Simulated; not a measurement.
All-electron atom: Bh4+ in [Rn] 5f14 6d3. Method: Dirac Kohn-Sham, LDA (Slater exchange, Perdew-Wang correlation), spin-unpolarised, spherical densities, finite nucleus; open shells fill j = l - 1/2 first; Fermi nuclear charge, rms radius 5.97 fm (estimated from 0.836 A^(1/3) + 0.57 fm); computed with a radial shooting solver on a logarithmic mesh with Libxc functionals.

Normalised radial functions P(r) = r R(r) (large component), r in bohr:

```
   r/bohr * 6s1/2, o 6p3/2, + 6d5/2 (the largest magnitude, 1.19, reaches the edge; | marks zero, & curves that meet)
 0.001178                             &  *
 0.001596                             &  *
  0.00218                             &   *
 0.002955                             &   *
 0.004005                             +o  *
 0.005471                             +o  *
 0.007414                             + o*
  0.01005                             +*o
  0.01362                            *+  o
  0.01861                         *   |+  o
  0.02521                       *     |+   o
  0.03417                        *    | + o
  0.04669                            *|o +
  0.06327                          o  |   +*
  0.08575                       o     |   +   *
   0.1171                         o   |+ *
   0.1588                     *    +  |  o
   0.2152                   *   +     |        o
    0.294                          +  |  &
   0.3984                    o        |    +         *
   0.5399                  o          |    *   +
   0.7376           *                 |  &
   0.9997  *                 +        |                  o
    1.355          *+                 |                      o
    1.851           +          *      |             o
    2.508                 +          *|    o
      3.4                        +    *o
    4.644                            +&
    6.294                             &
```

6s1/2: eigenvalue -138.03 eV, 5 radial nodes at r = 0.0114, 0.0490, 0.127, 0.276, 0.580 bohr, <r> = 1.05 bohr, 90 % of the charge inside 1.49 bohr. 6p3/2: eigenvalue -78.457 eV, 4 radial nodes at r = 0.0515, 0.143, 0.321, 0.698 bohr, <r> = 1.38 bohr, 90 % of the charge inside 1.97 bohr. 6d5/2 (empty): eigenvalue -41.153 eV, 3 radial nodes at r = 0.129, 0.330, 0.797 bohr, <r> = 1.87 bohr, 90 % of the charge inside 2.73 bohr.

Cost: the run behind this took 0.22 s of wall time on one thread (processor not recorded).
